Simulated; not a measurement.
Basis sets compared for GeH2Me(OiPr) (C4H12GeO). Charge 0, multiplicity 1. Geometry PBE0-D4/def2-SVP. The program on 4 threads of Arm Neoverse V1 on a shared host; times are rough, and most runs start from earlier orbitals.

```xyz
18

Ge    0.669    1.192   -1.057
H     1.966    1.631   -0.338
H     1.026    0.296   -2.267
C    -0.429    2.714   -1.539
H    -0.701    3.276   -0.633
H    -1.351    2.370   -2.030
H     0.113    3.384   -2.222
O    -0.352    0.229    0.047
C    -0.058   -1.114    0.366
C    -1.336   -1.744    0.888
C     1.080   -1.207    1.372
H     0.247   -1.660   -0.553
H    -1.669   -1.218    1.797
H    -1.188   -2.807    1.131
H    -2.135   -1.662    0.136
H     2.006   -0.763    0.973
H     0.814   -0.664    2.293
H     1.296   -2.254    1.634
```

Binding counts from free atoms (Ge triplet, H doublet, C triplet, O triplet) in the same basis, without a counterpoise term.

```json
{"level": "PBE-D4/def2-SVP", "functions": "162", "energy (Eh)": "-2310.8389", "HOMO (eV)": "-5.82", "LUMO (eV)": "0.17", "binding per atom (eV)": "3.92", "wall time": "2 s"}
{"level": "PBE0-D4/def2-SVP", "functions": "162", "energy (Eh)": "-2310.9325", "HOMO (eV)": "-7.39", "LUMO (eV)": "1.04", "binding per atom (eV)": "3.88", "wall time": "2.8 s"}
```

(1) Estimate the rows for PBE-D4/def2-TZVP, PBE0-D4/def2-TZVP.

Answers

(1) 
```csv
level,functions,energy (Eh),HOMO (eV),LUMO (eV),binding per atom (eV),wall time
PBE-D4/def2-TZVP,275,-2311.3675,-5.98,-0.10,3.90,3.4 s
PBE0-D4/def2-TZVP,275,-2311.4545,-7.49,0.76,3.85,6 s
```
